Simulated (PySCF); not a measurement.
**What settings do to a single point of Er2S3**

The sound run of Er2S3 (singlet in the valence; each metal's 4f electrons, 11 of them, lie in its core potential, out of spins and levels) uses PySCF 2.14.0, RKS r2SCAN, Er lcecp-1-SVP with ECP57, S def2-SVP; non-relativistic Hamiltonian with scalar-relativistic core potentials where named; density fitting; no spin-orbit coupling, grid (50, 194), threshold 1e-8 Eh and 55 cycles, at the relaxed geometry:

```xyz
5

Er    0.1633   -0.5796    2.2769
Er    0.1633   -0.5796   -2.2769
S     0.4720   -1.6757    0.0000
S    -0.4612    1.6373    2.4853
S    -0.4612    1.6373   -2.4853
```

There Er1 has a Mulliken charge of 0.67 e and the dipole about the centre of mass is 11.53 D. Each run below changes one thing and starts from free metal ions and neutral atoms unless it says otherwise; with 55 cycles, smearing, a level shift and second-order steps follow where DIIS fails, and their cycles count. Energy shifts count from the sound run. On f atoms grids over 110 angular points are at least (60, 302).

```tsv
change	outcome	cycles	energy shift (eV)	largest force component (eV/Å)	charge on Er1 (e)	dipole about the centre of mass (D)
start from a density of up to 30 smeared cycles (not counted)	converged	10	0.0000	0.01	0.67	11.53
grid (10, 14)	converged	13	-7.14	7.63	0.72	11.39
all coordinates × 1.05	converged	11	0.41	1.90	0.71	11.99
threshold 0.0001	converged	8	0.0005	0.02	0.68	11.65
```

**Question.** How does the run with this change end: cycle limit 8?

**Answer.** outcome not converged, cycles 8.

Unsound on purpose, so not properties of the compound: grid (10, 14).

Forces carry noise of the integration grid, about 0.01 to 0.03 eV/Å.

No frequency check is given that shows the relaxed geometry to be a minimum. An lcecp potential fixes the number of 4f electrons, so in runs with it no electron can move into or out of that shell.

Cost: 7 timed runs behind this (inputs of 5 atoms; 1 unconverged or failed) lasted 5.4 s to 5.3 min of wall time each (median 11 s), on 2 threads of Intel Xeon Platinum 8488C (Sapphire Rapids). The hosts were shared, so the times are rough.
